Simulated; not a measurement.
Problem. Charge is removed step by step from the 4p up level of As+, starting from [Ar] 3d10 4s2 4p(up 2, down 0). Level of theory: scalar-relativistic Kohn-Sham, LDA (Slater exchange, Perdew-Wang correlation), spin-polarised, spherical densities, point nucleus (a radial shooting solver on a logarithmic mesh with Libxc functionals). At the starting occupation the eigenvalue is -14.150 eV. Estimate the energy to remove one whole electron from this level, the eigenvalue at the end, and how far E(n) bends from a straight line.

Solution. Delta-SCF 18.692 eV; final eigenvalue -23.380 eV; the deviation from the straight line is -1.155 eV at 0.5 electron removed, the largest on the grid computed. Slater's transition state (half an electron removed) gives 18.660 eV. Integrating minus the eigenvalue over the occupation (Janak's theorem) gives 18.695 eV. In this scalar-relativistic scheme the density is built from large components alone, so the theorem holds only approximately. The mean slope of the eigenvalue, de/dn, is 9.23 eV per electron. Ionisation energy of As+ in the NIST Atomic Spectra Database: 18.589 eV (measured).

Timing: 9 timed runs behind this needed 0.16 to 0.18 s of wall time each (median 0.16 s), on one thread (processor not recorded).
